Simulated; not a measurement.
Values are calculated unless marked as measured or tabulated.
Mo II, 41 electrons, occupied as [Kr] 4d5. Code: a radial shooting solver on a logarithmic mesh with Libxc functionals. Model: non-relativistic Kohn-Sham, exchange-only PBE, spin-polarised, spherical densities, point nucleus; open shells are filled with parallel spins first (spin-orbit coupling, left out, can overturn this in heavy ions); relativity is left out, which matters for an element this heavy.

Normalised radial functions P(r) = r R(r), r in bohr:

r,3d down,4s up
0.004138,0.0001,0.1013
0.005475,0.0003,0.1263
0.007245,0.0006,0.1542
0.009509,0.0013,0.1821
0.01258,0.0028,0.2075
0.01651,0.0060,0.2222
0.02185,0.0130,0.2168
0.02868,0.0269,0.1794
0.03795,0.0553,0.0958
0.04981,0.1074,-0.0323
0.06591,0.2034,-0.1946
0.08651,0.3581,-0.3327
0.1145,0.5973,-0.3720
0.1502,0.9024,-0.2340
0.1988,1.2415,0.0908
0.263,1.5023,0.4521
0.3452,1.5621,0.5830
0.4568,1.3617,0.2973
0.5996,0.9728,-0.3045
0.7933,0.5353,-0.8922
1.041,0.2228,-1.0869
1.378,0.0616,-0.8510
1.808,0.0111,-0.4612
2.393,0.0010,-0.1647
3.141,0.0001,-0.0387
4.156,0.0000,-0.0049
5.455,0.0000,-0.0003
7.217,0.0000,0.0000

3d down: eigenvalue -229.14 eV, 0 radial nodes, <r> = 0.415 bohr, 90 % of the charge inside 0.662 bohr. 4s up: eigenvalue -67.450 eV, 3 radial nodes at r = 0.0469, 0.186, 0.528 bohr, <r> = 1.14 bohr, 90 % of the charge inside 1.66 bohr.

Cost: the run behind this needed 0.28 s (wall time) on one thread (processor not recorded).
